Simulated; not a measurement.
Reactions of `[AlH2][NH][SiH3]`.

Program: an electronic-structure code. Geometries: PBE0-D4/def2-TZVP. ΔE: electronic, gas phase. CBS: MP2 limit from def2 TZ/QZ plus the TZ coupled-cluster correction, frozen cores. This one scheme is used for every species. Double bonds are as drawn, so ΔE can hold a change between cis and trans. For As, Br, Ga, Se outer-core shells are correlated without core-valence functions, which leaves a few kJ/mol of doubt a bond. Scalar relativity is left out up to krypton. Each species was taken in one conformer, which may not be the lowest. Close contacts that the SMILES don't draw, and that count in the energies: H···Al 1.95 Å in `CB[NH][AlH2]`.

(1) Order these by ΔE at CCSD(T)/CBS, lowest first. (An estimate is asked.)
A. `[AlH2][NH][SiH3]` + `[SeH][SiH]1C[SiH2]1` → `[SiH3][NH][AlH][SeH]` + `C1[SiH2][SiH2]1`
B. `[AlH2][NH][SiH3]` + `BN[SiH2]C` → `BN([SiH3])[SiH2]C` + `[NH2][AlH2]`
C. `[AlH2][NH][SiH3]` + `F[SiH2]N([SiH3])[SiH3]` → `F[SiH2][AlH][NH][SiH3]` + `[SiH3]N[SiH3]`
D. `[AlH2][NH][SiH3]` + `[AsH3]` → `[SiH3][AsH2]` + `[NH2][AlH2]`
E. `[AlH2][NH][SiH3]` + `O=COC[SiH2]Cl` → `[SiH3][NH][AlH][SiH2]Cl` + `COC=O`
F. `[AlH2][NH][SiH3]` + `CC(C)[NH][AlH][F]` → `CC(C)[NH][AlH2]` + `[F][AlH][NH][SiH3]`
G. `[AlH2][NH][SiH3]` + `[NH2][GaH][OH]` → `[NH2][GaH][O][SiH3]` + `[NH2][AlH2]`
H. `[AlH2][NH][SiH3]` + `CB/C=C/Br` → `[SiH3]/C=C/Br` + `CB[NH][AlH2]`

Largest T1 diagnostic: 0.015, for `COC=O`.

Results:

(1) A (-60.7 kJ/mol), G (-52.7 kJ/mol), H (-40.4 kJ/mol), E (-19.3 kJ/mol), F (-2.1 kJ/mol), B (+9.2 kJ/mol), D (+21.9 kJ/mol), C (+90.0 kJ/mol).

Wall-clock times of runs on species here (4 to 15 atoms): PBE0-D4/def2-TZVP relaxation (23 runs), 1.4 s to 2.8 min each on 2 to 4 threads, plus one NVIDIA H100 GPU for 2 of the runs; PBE0-D4/def2-TZVP vibrational analysis (17 runs), 4.7 s to 4.7 min each on 2 to 4 threads, plus one NVIDIA H100 GPU for one of the runs. They ran on various AMD EPYC, Arm Neoverse and Intel Xeon processors (where recorded). Some hosts and some GPUs were shared, and the program was a development build.
